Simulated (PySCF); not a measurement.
Here is a job for PySCF.
```python
from pyscf import gto, scf, dft

mol = gto.M(
    atom='''
Si   -0.08763084    2.26285489   -0.27985363
Si   -0.04621024   -0.01951048   -0.46716994
Si   -1.84101328   -1.23982797    0.39113207
Si    1.99710993   -0.86192813    0.24454760
H    -1.30277207    3.04123277   -0.54643716
H     0.48262394    2.89054905    0.91755976
H    -0.10284730   -0.23965091   -1.93922649
H    -1.84764775   -2.67196456    0.07968125
H    -3.11411959   -0.70240098   -0.09560459
H    -1.86990566   -1.12562137    1.85282769
H     2.12341897   -2.30776778    0.05298460
H     3.13661569   -0.25179273   -0.43895756
H     2.18305550   -0.61482015    1.67598739
''',
    basis='sto-3g',
    spin=1,
    verbose=4,
)

mf = dft.UKS(mol)
mf.xc = 'b97m_v'
mf.kernel()
mf.analyze()
```

Task: What does this run give for the nuclear repulsion energy, <S^2>, HOMO energy, total energy, dipole moment, number of basis functions?

Result: 
The nuclear repulsion energy comes out as 317.0574 Eh and the <S^2> comes out as 0.753. The HOMO energy is -1.69 eV. The total energy is -1149.8042 Eh and the dipole moment is 0.39 D. The number of basis functions is 45.

These values belong to the state on which the SCF converged, which isn't shown to be the lowest.
